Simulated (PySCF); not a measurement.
Field gradients from PBE0/pcSseg-1 densities (PySCF, non-relativistic) at PBE0-D3(BJ)/def2-SVP geometries, isolated species, one conformer each; χzz is the principal value of largest magnitude, with Q(14N) = 0.02044 b, Q(17O) = −0.0256 b. Where η is near 1, a small change in the tensor can flip the sign of χzz. With a basis this small, the couplings can be 20 % off.

Problem. Rank these 14N sites by the size of the quadrupole coupling, smallest first.
A. The imine nitrogen of `[H]/N=C(/C)C=O`
B. The nitrogen bonded to Al and C of `CC#[N+][AlH2-][c]1ccccc1`
C. The isocyanate nitrogen of `CCN=C=O`
D. The N-oxide nitrogen of `Cc1cccc[n+]1[O-]`

Solution. D (0.941 MHz), B (2.857 MHz), C (3.298 MHz), A (4.843 MHz).

Problem. Rank these 17O sites by the size of the quadrupole coupling, smallest first.
A. The N-oxide oxygen of `Cc1cccc[n+]1[O-]`
B. The boron-bound oxygen of `Cc1ccc(B(O)O)cc1`
C. The oxygen bonded to C of `CCN=C=O`
D. The aldehyde oxygen of `[H]/N=C(/C)C=O`
E. The alcohol oxygen of `OCc1ccccn1`

Solution. C (4.674 MHz), B (8.338 MHz), E (11.57 MHz), D (12.09 MHz), A (14.90 MHz).

All sites together:

| nucleus | site | Vzz (au) | η | χzz (MHz) |
| --- | --- | --- | --- | --- |
| 14N | the imine nitrogen of [H]/N=C(/C)C=O | -1.008 | 0.69 | -4.843 |
| 14N | the nitrogen bonded to Al and C of CC#[N+][AlH2-][c]1ccccc1 | -0.595 | 0.01 | -2.857 |
| 14N | the N-oxide nitrogen of Cc1cccc[n+]1[O-] | 0.196 | 0.50 | 0.941 |
| 14N | the isocyanate nitrogen of CCN=C=O | 0.687 | 0.01 | 3.298 |
| 17O | the boron-bound oxygen of Cc1ccc(B(O)O)cc1 | 1.386 | 0.22 | -8.338 |
| 17O | the N-oxide oxygen of Cc1cccc[n+]1[O-] | 2.477 | 0.70 | -14.90 |
| 17O | the oxygen bonded to C of CCN=C=O | 0.777 | 0.45 | -4.674 |
| 17O | the aldehyde oxygen of [H]/N=C(/C)C=O | -2.009 | 0.63 | 12.09 |
| 17O | the alcohol oxygen of OCc1ccccn1 | -1.923 | 0.93 | 11.57 |

Run times: 6 timed runs behind this (PBE0/pcSseg-1 NMR shielding; inputs of 10 to 20 atoms) took 9.1 to 44 s of wall time each (median 20 s), on one thread of AMD EPYC 9R45 or Arm Neoverse V1 (where recorded). Some hosts were shared, so the times are rough.
